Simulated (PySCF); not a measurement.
B₂O₂. Atoms are numbered in the order given.

```xyz
4

O      0.0000     0.0000    -2.0226
B      0.0000     0.0000    -0.8250
B      0.0000     0.0000     0.8250
O      0.0000     0.0000     2.0226
```
Charge 0, spin multiplicity 1.

The structure is a stationary point at ωB97X-D3(BJ)/def2-TZVP. One conformer was computed; it need not be the lowest.

All values below come from HF/def2-TZVPD (PySCF).

Mulliken values depend strongly on the basis, most of all with diffuse functions as here. ESP charges are fitted to the potential on shells at 1.4 to 2.0 van der Waals radii. Atomic charges (e):

| atom | Mulliken | IAO | meta-Löwdin | ESP fit |
|---|---|---|---|---|
| O1 | -0.44 | -0.44 | -0.41 | -0.52 |
| B2 | 0.44 | 0.44 | 0.41 | 0.52 |
| B3 | 0.44 | 0.44 | 0.41 | 0.52 |
| O4 | -0.44 | -0.44 | -0.41 | -0.52 |
